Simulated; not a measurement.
Nudged elastic band run: B₉H₂N₉

Input file:

```yaml
crystal:
  lattice:
    - [7.53, 0.0, 0.0]
    - [-3.765, 6.521171, 0.0]
    - [0.0, 0.0, 12.0]
  atoms:
    - { symbol: B, position: [-0.01484957, -0.00153948, 0.069616] }
    - { symbol: "N", position: [0.20736268, 0.10959925, 0.06946446] }
    - { symbol: B, position: [-0.01487291, 0.33181161, 0.06975527] }
    - { symbol: "N", position: [0.20735842, 0.4429319, 0.06971285] }
    - { symbol: B, position: [-0.01492739, 0.6651496, 0.06971728] }
    - { symbol: "N", position: [0.20735499, 0.77627396, 0.06991518] }
    - { symbol: B, position: [0.3184757, -0.00145705, 0.06965647] }
    - { symbol: "N", position: [0.54069332, 0.10959698, 0.06972627] }
    - { symbol: B, position: [0.31847117, 0.33180568, 0.06960662] }
    - { symbol: "N", position: [0.54068939, 0.44292698, 0.06960882] }
    - { symbol: B, position: [0.3184838, 0.66512957, 0.06976915] }
    - { symbol: "N", position: [0.54068727, 0.77626244, 0.0697029] }
    - { symbol: B, position: [0.65181994, -0.00150599, 0.06973199] }
    - { symbol: "N", position: [0.87403187, 0.10959053, 0.06975286] }
    - { symbol: B, position: [0.65180757, 0.33183093, 0.06969784] }
    - { symbol: "N", position: [0.87402712, 0.44293577, 0.06974502] }
    - { symbol: B, position: [0.65181642, 0.6651458, 0.06957937] }
    - { symbol: "N", position: [0.87401219, 0.77625681, 0.06942536] }
    - { symbol: H, position: [1.06140255, 0.8808103, 0.34558127] }
    - { symbol: H, position: [1.13333736, 0.85412633, 0.31523441] }
basis:
  ecutwfc: 420.0
kpoints:
  mp_grid: { grid: [2, 2, 1] }
hamiltonian:
  xc: pbesol
  pseudopotentials: { kind: paw, paw: { folder: soft_1 } }
scf:
  occupations: { method: gaussian, width: 0.02 }
  lower_state_search: "off"
neb:
  images: 5
  f_tol: 0.05
  initial_path: idpp
  max_iterations: 80
  final_atoms:
    - { symbol: B, position: [-0.00531932, -0.00410386, 0.11943764] }
    - { symbol: "N", position: [0.22023799, 0.10873099, 0.08254331] }
    - { symbol: B, position: [-0.00685328, 0.32781274, 0.07115356] }
    - { symbol: "N", position: [0.21710151, 0.44069475, 0.07829971] }
    - { symbol: B, position: [-0.00684878, 0.66256228, 0.07110991] }
    - { symbol: "N", position: [0.21709837, 0.77363924, 0.07827312] }
    - { symbol: B, position: [0.32757897, -0.00135074, 0.07492655] }
    - { symbol: "N", position: [0.55039846, 0.10720634, 0.06469737] }
    - { symbol: B, position: [0.3275839, 0.32614616, 0.0749862] }
    - { symbol: "N", position: [0.55040549, 0.44043472, 0.06478974] }
    - { symbol: B, position: [0.31921269, 0.65823271, 0.08408989] }
    - { symbol: "N", position: [0.55202146, 0.7746398, 0.10516016] }
    - { symbol: B, position: [0.66858463, 0.00722078, 0.07672901] }
    - { symbol: "N", position: [0.8828373, 0.10869295, 0.07849803] }
    - { symbol: B, position: [0.66222602, 0.32973861, 0.06204512] }
    - { symbol: "N", position: [0.88393831, 0.44057914, 0.06285587] }
    - { symbol: B, position: [0.66858545, 0.65858632, 0.07676004] }
    - { symbol: "N", position: [0.88280578, 0.77134488, 0.07843572] }
    - { symbol: H, position: [0.98656895, 0.99176711, 0.22351964] }
    - { symbol: H, position: [0.56479924, 0.78112919, 0.19168933] }
  order_check: true
```

Run as:

```bash
$ dft run input.yaml --threads 1 --pin off --max-ram 3072MiB --backend cpu --events-out ev --progress --plain --runs-dir out
```

Output, in part (warnings, iteration lines):

```
NEB end point (image 0): max|allowed force component| = 2.790e-2 eV/Å (the criterion of neb.relax_end_points is 1.000e-2)
NEB end point (image 6): max|allowed force component| = 2.145e-2 eV/Å (the criterion of neb.relax_end_points is 1.000e-2)
NEB iter   1: max|band force component| = 4.059e0 eV/Å  barrier→ = 5.7343 eV  barrier← = 3.6000 eV  Δτ_max = 0.2000 Å  (71 SCF iters)
NEB iter   2: max|band force component| = 3.917e0 eV/Å  barrier→ = 4.4982 eV  barrier← = 2.3639 eV  Δτ_max = 0.1015 Å  (42 SCF iters)
NEB iter   3: max|band force component| = 3.338e0 eV/Å  barrier→ = 4.2441 eV  barrier← = 2.1099 eV  Δτ_max = 0.2000 Å  (37 SCF iters)
NEB iter   4: max|band force component| = 3.869e0 eV/Å  barrier→ = 3.6686 eV  barrier← = 1.5344 eV  Δτ_max = 0.2000 Å  (37 SCF iters)
NEB iter   5: max|band force component| = 1.207e1 eV/Å  barrier→ = 3.1255 eV  barrier← = 0.9913 eV  Δτ_max = 0.1017 Å  (36 SCF iters)
NEB iter   6: max|band force component| = 2.094e0 eV/Å  barrier→ = 2.9147 eV  barrier← = 0.7805 eV  Δτ_max = 0.2000 Å  (34 SCF iters)
NEB iter   7: max|band force component| = 9.625e-1 eV/Å  barrier→ = 2.8516 eV  barrier← = 0.7174 eV  Δτ_max = 0.2000 Å  (36 SCF iters)
NEB iter   8: max|band force component| = 4.535e-1 eV/Å  barrier→ = 2.8472 eV  barrier← = 0.7130 eV  CI = image 5  Δτ_max = 0.2000 Å  (35 SCF iters)
NEB iter   9: max|band force component| = 7.955e-1 eV/Å  barrier→ = 2.8439 eV  barrier← = 0.7097 eV  CI = image 5  Δτ_max = 0.1000 Å  (36 SCF iters)
NEB iter  10: max|band force component| = 4.528e-1 eV/Å  barrier→ = 2.7774 eV  barrier← = 0.6432 eV  CI = image 5  Δτ_max = 0.0966 Å  (32 SCF iters)
NEB iter  11: max|band force component| = 1.131e-1 eV/Å  barrier→ = 2.7650 eV  barrier← = 0.6308 eV  CI = image 5  Δτ_max = 0.1888 Å  (32 SCF iters)
NEB iter  12: max|band force component| = 3.075e0 eV/Å  barrier→ = 2.7636 eV  barrier← = 0.6293 eV  CI = image 5  Δτ_max = 0.1065 Å  (33 SCF iters)
NEB iter  13: max|band force component| = 4.846e-1 eV/Å  barrier→ = 2.7633 eV  barrier← = 0.6291 eV  CI = image 5  Δτ_max = 0.0946 Å  (30 SCF iters)
NEB iter  14: max|band force component| = 2.419e-1 eV/Å  barrier→ = 2.7632 eV  barrier← = 0.6290 eV  CI = image 5  Δτ_max = 0.0296 Å  (29 SCF iters)
NEB iter  15: max|band force component| = 5.161e-2 eV/Å  barrier→ = 2.7632 eV  barrier← = 0.6290 eV  CI = image 5  Δτ_max = 0.0337 Å  (27 SCF iters)
NEB iter  16: max|band force component| = 3.472e-2 eV/Å  barrier→ = 2.7632 eV  barrier← = 0.6290 eV  CI = image 5  CI's point: of a kind that is not told: the force calls were inconclusive, a negative curvature could not be distinguished from the path's own, the only one lies far off the path, or fixed occupations may fill a level only in part  Δτ_max = 0.0000 Å  (355 SCF iters)
```

The run converged. Neighbouring images differ by up to 2.6 eV, so the band resolves the path poorly. By the program's own check the climbing image is of a kind that is not told: the force calls were inconclusive, a negative curvature could not be distinguished from the path's own, the only one lies far off the path, or fixed occupations may fill a level only in part (lowest curvatures found: -9.88 and 1.20 eV/Å²). Limits of this set-up: slab without dipole correction, no dispersion correction for a molecule that may bind weakly, PAW files made for another functional.

Final band (atoms are numbered from 1 in the order of the input):

| image | path coordinate (Å) | energy (eV) | H19–H20 (Å) | B1–H19 (Å) | N12–H20 (Å) |
| --- | --- | --- | --- | --- | --- |
| 0 | 0.00 | 0.00 | 0.76 | 3.55 | 4.50 |
| 1 | 1.25 | 0.00 | 0.76 | 3.37 | 4.58 |
| 2 | 2.51 | 0.00 | 0.76 | 3.21 | 4.06 |
| 3 | 3.76 | 0.00 | 0.76 | 3.28 | 3.32 |
| 4 | 5.02 | 0.16 | 0.76 | 2.52 | 2.37 |
| 5 | 6.27 | 2.76 | 1.30 | 1.46 | 1.26 |
| 6 | 7.45 | 2.13 | 2.78 | 1.25 | 1.04 |

Run time: 5.4 min on 1 thread of AMD EPYC 9R45 96-Core Processor (Zen 5) (shared host), peak memory 1.1 GiB.
